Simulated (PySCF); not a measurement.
B(H)(Cl)2(NH3) (BCl2H4N), SMILES ClBCl.N (of its parts, which are bonded in the computed structure), neutral, multiplicity 1.

Geometry optimised at B3LYP-D3(BJ)/def2-SVP.

Method: HF/def2-TZVP (PySCF).

The molecule is in vacuum.

Estimate the frontier levels, gap, dipole moment and polarisability. (An estimate is asked for; the answer gives what the named calculation found.)


```yaml
highest_occupied_level: -11.16 eV
lowest_empty_level: 2.36 eV
orbital_gap: 13.52 eV
dipole_moment: 6.50 D
quadrupole, principal values (traceless, Buckingham form, about the centre of nuclear charge): -10.31, -2.83, 13.14 D·Å
mean_static_polarisability: 46.3 bohr³ (6.86 Å³)
polarisability_principal_values: 40.1, 45.4, 53.5 bohr³
```
